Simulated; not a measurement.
Results of a calculation; reference values are marked as such.
Exchange energies: the exact (Fock) value of the Kohn-Sham orbitals and density-functional approximations, in hartree. Species: Ba2+ [Xe]; Cs4+ [Kr] 4d10 5s2 5p3; Rg [Rn] 5f14 6d10 7s1; Sn4+ [Kr] 4d10; Rn57+ [Ar] 3d10 4s1. Level of theory: non-relativistic Kohn-Sham, exchange-only B88, spin-polarised, spherical densities, point nucleus (a radial shooting solver on a logarithmic mesh with Libxc functionals). Every spin shell is full or empty, so the densities are truly spherical. Functionals are evaluated on that one density, not self-consistently.

functional      Ba2+      Cs4+        Rg      Sn4+     Rn57+
exact       -188.823  -182.881  -586.847  -157.760  -263.502
LDA          -180.03   -174.28   -567.52   -150.00   -249.72
B88          -188.85   -182.92   -586.98   -157.73   -263.13
PW91         -188.79   -182.86   -586.90   -157.66   -262.92
OPTX         -191.33   -185.31   -600.01   -159.68   -266.68
WC           -187.26   -181.35   -583.54   -156.32   -260.58
SOGGA        -184.66   -178.83   -577.46   -154.08   -256.87
B86b         -188.78   -182.85   -586.54   -157.67   -262.98
G96          -189.49   -183.53   -589.51   -158.25   -264.08
APBE         -189.34   -183.40   -587.76   -158.16   -263.80
revTPSS      -187.04   -181.17   -581.59   -156.26   -260.56
r2SCAN       -188.56   -182.64   -585.26   -157.57   -262.87
Tao-Mo       -187.25   -181.37   -581.90   -156.43   -260.82
TASK         -184.69   -178.88   -577.35   -154.26   -258.14
MVS          -188.92   -182.98   -586.89   -157.86   -263.21

Time and hardware: 5 timed runs behind this needed 0.21 to 0.54 s of wall time each (median 0.32 s), on one thread (processor not recorded).
